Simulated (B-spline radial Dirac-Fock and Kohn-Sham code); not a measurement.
**Kohn-Sham estimates against Dirac-Fock for the levels of Es²³⁺**

System: Es²³⁺, configuration [Xe] 4f14 5d8.

The density-functional columns are spherical, spin-unpolarised Dirac-Kohn-Sham results without Breit or QED terms: −ε is minus the orbital energy of the initial state and ΔSCF the difference of two total energies. The reference in the last column comes from Dirac-Fock energy differences between relaxed states, corrected for Breit and QED terms. All numbers are from a B-spline atomic structure program, in eV; a selection of levels is shown. For the 1s level of heavy atoms much of the gap between ΔSCF and the reference is the Breit and QED part, -956.1 eV here; for other levels the error of the functional can be larger.

```
level    LDA −ε  LDA ΔSCF  Dirac-Fock
   1s  139047.9  139933.6    138971.8
   2s   27175.0   27357.2     27371.3
2p1/2   26336.1   26574.3     26443.3
2p3/2   20793.0   20970.9     20962.1
   3s    7429.5    7492.6      7565.8
3p1/2    7036.5    7104.5      7144.2
3p3/2    5734.0    5792.1      5845.7
   4s    2367.9    2400.8      2453.2
4p1/2    2185.0    2218.1      2258.1
4p3/2    1830.1    1860.3      1901.6
4f5/2    1093.5    1124.9      1126.5
4f7/2    1075.7    1106.8      1109.3
   5s     937.9     957.3       970.9
5p1/2     860.4     879.4       885.6
5p3/2     759.8     777.1       785.8
   5d     631.3     647.7       646.2
```

Values without a named source are computed, but for edge energies of neutral atoms, which are taken from tables.
